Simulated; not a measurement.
Values are calculated unless marked as measured or tabulated.
Species: Te. Configuration: [Kr] 4d9.5 5s2 5p4 5d0.5 (fractional occupations, a model configuration). Level of theory: scalar-relativistic Kohn-Sham, XLYP, spin-polarised, spherical densities, point nucleus; open shells are filled with parallel spins first (spin-orbit coupling, left out, can overturn this in heavy ions) (a radial shooting solver on a logarithmic mesh with Libxc functionals).

Unscreened Slater integrals over Kohn-Sham orbitals (cm^-1). They are taken over the spin-up orbitals. Empty in this configuration: 6s.

| integral | value |
|---|---|
| F0(5d,5d) | 18791 |
| F2(5d,5d) | 8072.7 |
| F4(5d,5d) | 4922.2 |
| F0(5d,5p) | 27692 |
| F2(5d,5p) | 6269.6 |
| G1(5d,5p) | 5079.8 |
| G3(5d,5p) | 3012.4 |
| F0(5d,5s) | 28038 |
| G2(5d,5s) | 2263.7 |
| F0(5d,4d) | 28527 |
| F2(5d,4d) | 1706.0 |
| F4(5d,4d) | 499.84 |
| G0(5d,4d) | 273.54 |
| G2(5d,4d) | 310.63 |
| G4(5d,4d) | 246.82 |
| F0(5d,6s) | 22930 |
| G2(5d,6s) | 8780.1 |
| F0(5p,5p) | 79464 |
| F2(5p,5p) | 42251 |
| F0(5p,5s) | 87116 |
| G1(5p,5s) | 56523 |
| F0(5p,4d) | 100670 |
| F2(5p,4d) | 26497 |
| G1(5p,4d) | 8298.3 |
| G3(5p,4d) | 7569.5 |
| F0(5p,6s) | 38170 |
| G1(5p,6s) | 3034.8 |
| F0(5s,5s) | 98019 |
| F0(5s,4d) | 120390 |
| G2(5s,4d) | 14921 |
| F0(5s,6s) | 38852 |
| G0(5s,6s) | 1394.3 |
| F0(4d,4d) | 206150 |
| F2(4d,4d) | 104110 |
| F4(4d,4d) | 68950 |
| F0(4d,6s) | 40343 |
| G2(4d,6s) | 908.60 |
| F0(6s,6s) | 29989 |

Derived for the open shells (J is the average intra-shell exchange parameter used in DFT+U). 4d: Racah B = F2/49 - 5 F4/441 = 1343 cm^-1, C = 35 F4/441 = 5472 cm^-1, C/B = 4.07, F4/F2 = 0.662, J = (F2 + F4)/14 = 12360 cm^-1. 5p: J = F2/5 = 8450 cm^-1. 5d: Racah B = F2/49 - 5 F4/441 = 108.9 cm^-1, C = 35 F4/441 = 390.7 cm^-1, C/B = 3.59, F4/F2 = 0.610, J = (F2 + F4)/14 = 928.2 cm^-1.

Timing: the run behind this took 0.28 s of wall time on one thread (processor not recorded).
